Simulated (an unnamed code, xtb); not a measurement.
Stretching the Si1–H2 bond in CH4OSi (SMILES CO[SiH]) (multiplicity 1 held, fragments rigid). Energies count from the point at 1.549 Å.
Geometry at that point (charge 0, multiplicity 1):
```json
[
 {"atom": "Si", "x (Å)": "-0.4080", "y (Å)": "-0.6790", "z (Å)": "0.9181"},
 {"atom": "H", "x (Å)": "-1.3102", "y (Å)": "-1.1884", "z (Å)": "-0.2339"},
 {"atom": "O", "x (Å)": "0.4506", "y (Å)": "0.4193", "z (Å)": "0.0465"},
 {"atom": "C", "x (Å)": "0.3828", "y (Å)": "0.7821", "z (Å)": "-1.3262"},
 {"atom": "H", "x (Å)": "0.1532", "y (Å)": "1.8459", "z (Å)": "-1.4010"},
 {"atom": "H", "x (Å)": "1.3533", "y (Å)": "0.5993", "z (Å)": "-1.7897"},
 {"atom": "H", "x (Å)": "-0.3865", "y (Å)": "0.2027", "z (Å)": "-1.8435"}
]
```

| level | energy at R = 4.958 Å (eV) | cost |
|---|---|---|
| GFN2-xTB | 3.358 | - |
| R-HF/cc-pV(D+d)Z | 6.062 | - |
| U-HF/cc-pV(D+d)Z | 2.500 | - |
| R-MP2/cc-pV(D+d)Z | 4.630 | - |
| U-MP2/cc-pV(D+d)Z | 3.057 | - |
| R-SCS-MP2/cc-pV(D+d)Z | 4.394 | - |
| U-SCS-MP2/cc-pV(D+d)Z | 3.151 | - |
| R-CCSD/cc-pV(D+d)Z | 3.674 | - |
| U-CCSD/cc-pV(D+d)Z | 3.229 | - |
| R-CCSD(T)/cc-pV(D+d)Z | 2.230 | - |
| U-CCSD(T)/cc-pV(D+d)Z | 3.239 | - |
| CASSCF(2,2)/cc-pV(D+d)Z | 2.985 | - |
| SC-NEVPT2 on CASSCF(2,2)/cc-pV(D+d)Z | 3.042 | ×1 |
| FIC-NEVPT4(SD) on CASSCF(2,2)/cc-pV(D+d)Z | 3.163 | ×1 |
| FIC-MRCISD on CASSCF(2,2)/cc-pV(D+d)Z | 3.200 | - |
| FIC-MRCISD+Q on CASSCF(2,2)/cc-pV(D+d)Z | 3.229 | ×1 |

The rows run from 2.230 (R-CCSD(T)/cc-pV(D+d)Z) to 6.062 eV (R-HF/cc-pV(D+d)Z). In cc-pV(D+d)Z the value moves R-HF 6.062, R-MP2 4.630, R-CCSD 3.674, R-CCSD(T) 2.230, a shift of -3.832 from R-HF to R-CCSD(T). At this length restricted coupled cluster has broken down: R-CCSD ends too high and R-CCSD(T) falls far too low beside the unrestricted coupled-cluster and MRCI values of about 3.2 eV, which is a failure of the method on a closed-shell reference and not the bond's true energy.

R- and RO- levels are restricted; in cc, def2 and unpolarised 6-31G sets they are followed outwards from rest. U- levels take the lowest unrestricted solution at each point, which mixes spins at long bonds. Active spaces are followed from a long bond inwards. Curves can end on different states.

Cores are frozen in the correlated methods.

Doubts at one or more of the structures used: a restricted determinant that unrestricted orbitals would lower (R-HF/cc-pV(D+d)Z, R-MP2/cc-pV(D+d)Z, R-SCS-MP2/cc-pV(D+d)Z, R-CCSD/cc-pV(D+d)Z, R-CCSD(T)/cc-pV(D+d)Z); a spin-contaminated determinant (U-HF/cc-pV(D+d)Z, U-MP2/cc-pV(D+d)Z, U-SCS-MP2/cc-pV(D+d)Z, U-CCSD/cc-pV(D+d)Z, U-CCSD(T)/cc-pV(D+d)Z); other coupled-cluster roots lie near (R-CCSD/cc-pV(D+d)Z, R-CCSD(T)/cc-pV(D+d)Z); T1 above 0.05 (R-CCSD/cc-pV(D+d)Z, R-CCSD(T)/cc-pV(D+d)Z).

The values were computed with the unnamed code; xtb for the GFN methods.  The GFN methods have no spin term and hold the electronic entropy of 300 K.

Costs are rough ratios of core time to FIC-NEVPT4(SD) on CASSCF(2,2)/cc-pV(D+d)Z (about 3.0 s over the structures, on one shared machine); a dash marks a level with no comparable run of its own.
